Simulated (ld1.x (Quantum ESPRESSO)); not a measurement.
**Scattering properties, TM potential for Np (Z = 93)**

ld1.x (Quantum ESPRESSO) 7.5 input, shortened:

```
&input
   title='Np', zed=93., rel=1, dft='PBE', iswitch=3,
   config='[Rn] 5f4 6d1 7s2 7p0'
 /
 &inputp
   pseudotype=2, tm=.true., lloc=-1, rcloc=1.00,
   nlcc=.true., rcore=0.55
 /
4
7S  1  0   2.00   0.00  2.85  2.85  0.0
6P  2  1   6.00   0.00  2.60  2.60  0.0
6D  3  2   1.00   0.00  2.80  2.80  0.0
5F  4  3   4.00   0.00  1.15  1.15  0.0
 &test
   configts(1)='5f4 6p6 6d1 7s2 7p0'
 /
```

The phase is arctan(r·u′/u) with u = r·R(r), unwrapped; energies in Ry, scanned from -4 to 5 Ry. A pole is an energy at which the radial function vanishes at the test radius. The pseudo phase is shifted by a multiple of π to meet the all-electron one at the reference energy, and phase errors are pseudo minus all-electron; the curves can meet again beyond the range given. Levels narrower than the energy grid can be missing from the lists of poles.

```json
{"channel": "s", "radius (bohr)": "3.12", "reference energy (Ry)": "-0.32", "poles, all-electron": "-3.63, 2.08", "poles, pseudo": "0.42, 2.98", "unbroken range about the reference energy with phases within 0.05 rad": "-3.4 to -0.1", "phase error 1 Ry above the reference energy (rad)": "-2.234"}
{"channel": "p", "radius (bohr)": "3.12", "reference energy (Ry)": "-1.76", "poles, all-electron": "-1.58, 3.79", "poles, pseudo": "-1.58, 2.85", "unbroken range about the reference energy with phases within 0.05 rad": "below 0.3", "phase error 1 Ry above the reference energy (rad)": "-0.004"}
{"channel": "d", "radius (bohr)": "3.12", "reference energy (Ry)": "-0.17", "poles, all-electron": "0.73", "poles, pseudo": "0.72", "unbroken range about the reference energy with phases within 0.05 rad": "below 2.3", "phase error 1 Ry above the reference energy (rad)": "-0.003"}
{"channel": "f", "radius (bohr)": "3.12", "reference energy (Ry)": "-0.31", "poles, all-electron": "-0.23, 3.63", "poles, pseudo": "-0.23, 3.63", "unbroken range about the reference energy with phases within 0.05 rad": "the whole range", "phase error 1 Ry above the reference energy (rad)": "-0.000"}
```

Note: ghost states, extra bound levels that the all-electron valence spectrum of the same l lacks: s at -593.1 eV, p at -259.7 eV, s at -165.7 eV, d at -99.2 eV. A true bound ghost makes a file unfit for plane-wave use.

Phases in the d channel:

```tsv
E (Ry)	all-electron	pseudo
-4.00	1.403	1.403
-3.76	1.397	1.397
-3.52	1.391	1.391
-3.28	1.383	1.383
-3.04	1.375	1.375
-2.80	1.365	1.365
-2.56	1.354	1.353
-2.32	1.340	1.340
-2.08	1.323	1.323
-1.84	1.302	1.302
-1.60	1.275	1.275
-1.36	1.238	1.237
-1.12	1.182	1.181
-0.88	1.089	1.088
-0.64	0.902	0.902
-0.40	0.413	0.412
-0.16	-0.624	-0.624
0.08	-1.199	-1.200
0.32	-1.413	-1.414
0.56	-1.521	-1.522
0.80	-1.589	-1.591
1.04	-1.640	-1.644
1.28	-1.684	-1.690
1.52	-1.728	-1.735
1.76	-1.774	-1.787
2.00	-1.831	-1.851
2.24	-1.906	-1.944
2.48	-2.020	-2.097
2.72	-2.218	-2.401
2.96	-2.618	-3.050
3.20	-3.327	-3.804
3.44	-3.925	-4.191
3.68	-4.222	-4.373
3.92	-4.375	-4.475
4.16	-4.466	-4.540
4.40	-4.526	-4.586
4.64	-4.569	-4.620
4.88	-4.601	-4.648
```

The phases are scanned on a grid, which can step over a narrow ghost, so a range of agreement may be shorter than given.

The calculation behind this took 4 s of wall time on one thread (processor not recorded).
